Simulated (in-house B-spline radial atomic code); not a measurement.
Whole-atom quantities along the 28-electron series, configuration [Ar] 3d10. Breit and QED terms are first order and not part of the total energy; the density at the nucleus is averaged over the nuclear charge. Computed with a B-spline radial code for spherical atoms: Dirac-Hartree-Fock, average of the configuration, finite nuclei.

For ions that NIST doesn't list, the configuration is carried over from the isoelectronic series.

```csv
ion,Z,E/Z² (Eh),Σ<r²> (bohr²),n(0)/Z³ (bohr⁻³),Lamb diamagnetic shielding (ppm),repulsion over attraction,Breit energy (eV),vacuum polarisation (eV),Dirac less non-relativistic energy (Eh)
Mt81+,109,-3.1155,0.27597,17.001,15402.7,0.045198,1704.33,-637.24,-5304.1
Ds82+,110,-3.1314,0.26921,17.979,15712.8,0.044516,1765.16,-680.38,-5560.05
Rg83+,111,-3.1477,0.26265,19.116,16034.4,0.043834,1828.19,-727.25,-5828.5
Cn84+,112,-3.1644,0.25629,20.281,16365.9,0.043157,1893.34,-777.28,-6108.71
Fl86+,114,?,?,?,?,?,?,?,?
Mc87+,115,-3.217,0.23831,24.414,17433.6,0.041138,2103.15,-951.97,-7030.14
Lv88+,116,-3.2354,0.23267,25.971,17815.4,0.04047,2178.2,-1019.17,-7365.93
Ts89+,117,?,?,?,?,?,?,?,?
Og90+,118,-3.2738,0.22185,29.577,18626.4,0.039136,2337.06,-1170.76,-8086.88
```

Fill in the row of Fl86+.

E/Z² (Eh): -3.199; Σ<r²> (bohr²): 0.24413; n(0)/Z³ (bohr⁻³): 22.895; Lamb diamagnetic shielding (ppm): 17064.3; repulsion over attraction: 0.041811; Breit energy (eV): 2030.67; vacuum polarisation (eV): -889.11; Dirac less non-relativistic energy (Eh): -6708.58.

Fill in the row of Ts89+.

E/Z² (Eh): -3.2544; Σ<r²> (bohr²): 0.22718; n(0)/Z³ (bohr⁻³): 27.705; Lamb diamagnetic shielding (ppm): 18213; repulsion over attraction: 0.039802; Breit energy (eV): 2256.14; vacuum polarisation (eV): -1092.06; Dirac less non-relativistic energy (Eh): -7718.07.

With what power of Z does the column «Σ<r²> (bohr²)» change over this range?

A fit of the logarithm of its size against log Z from Z = 109 to 118 has slope -2.75. Unscreened non-relativistic hydrogenic orbitals would give -2.

Cost: 18 timed runs behind this needed 0.03 to 0.79 s of wall time each (median 0.17 s), on one thread (processor not recorded).
